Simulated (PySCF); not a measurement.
A species of formula C5H5F3O has this rotational fingerprint, computed with PBE0/def2-SVPD in PySCF (dipole) on a GFN2-xTB geometry, gas phase:

| Quantity | Value |
| --- | --- |
| Rotational constants | A = 2208, B = 1125, C = 779.4 MHz |
| Dipole components | \|μa\| = 0.95 D, \|μb\| = 0.07 D, \|μc\| = 1.10 D |
| Inertial defect | -29.54 u·Å² |
| κ | -0.52 |

**Question.** Which candidate fits, each taken in the one conformer that was computed?
A. `[CH2:1]=[CH:2][O:3][C:4](=[CH2:5])[C:6]([F:7])([F:8])[F:9]` with C1–C2–O3–C4 -162°, C2–O3–C4–C5 17°
B. `[F:1][C:2]([F:3])=[C:4]([F:5])[C@@H:6]1[CH2:7][CH2:8][O:9]1` with C2–C4–C6–C7 60°
C. `FC(F)(F)[C@H]1C=COC1`
D. `[O:1]=[C:2]([F:3])[C@@:4]1([F:5])[CH2:6][CH2:7][C@H:8]1[F:9]` with O1–C2–C4–F5 -156°, C2–C4–C6–C7 101°, C4–C6–C7–C8 13°, C6–C7–C8–F9 -132°, C2–C4–C8–C7 -102°
E. `[CH2:1]=[CH:2]/[C:3](=[CH:4]\[F:5])[O:6][CH:7]([F:8])[F:9]` with C1–C2–C3–C4 179°, C2–C3–O6–C7 161°, C3–O6–C7–F8 -166°

**Answer.** E. It is C=C/C(=C\F)OC(F)F, an asymmetric top, point group C1. The candidates at the same level (rigid rotor, commonest isotopes):

| SMILES | A (MHz) | B (MHz) | C (MHz) | μa (D) | μb (D) | μc (D) | Δ (u·Å²) | point group | rotor |
| --- | --- | --- | --- | --- | --- | --- | --- | --- | --- |
| O=C(F)[C@@]1(F)CC[C@H]1F | 2149 | 1481 | 1372 | 3.17 | 1.80 | 0.67 | -207.91 | C1 | asymmetric top |
| C=COC(=C)C(F)(F)F | 3172 | 1012 | 891.5 | 2.34 | 2.00 | 0.16 | -91.83 | C1 | asymmetric top |
| C=C/C(=C\F)OC(F)F | 2208 | 1125 | 779.4 | 0.95 | 0.07 | 1.10 | -29.54 | C1 | asymmetric top |
| FC(F)(F)[C@H]1C=COC1 | 3226 | 1268 | 1129 | 1.42 | 0.22 | 1.36 | -107.55 | C1 | asymmetric top |
| FC(F)=C(F)[C@@H]1CCO1 | 2670 | 1278 | 987.7 | 2.09 | 0.11 | 1.83 | -73.03 | C1 | asymmetric top |

`FC(F)(F)[C@H]1C=COC1` has A 46 % too high; `O=C(F)[C@@]1(F)CC[C@H]1F` has C 76 % too high; `FC(F)=C(F)[C@@H]1CCO1` has C 27 % too high; `C=COC(=C)C(F)(F)F` has A 44 % too high. No structure here is proved a minimum.

Time and hardware: 5 timed runs behind this (TDDFT PBE0/def2-SVPD; inputs of 14 atoms) needed 49 s to 2 min of wall time each (median 82 s), on one thread of Arm Neoverse V2 (where recorded). Some hosts were shared with other jobs.
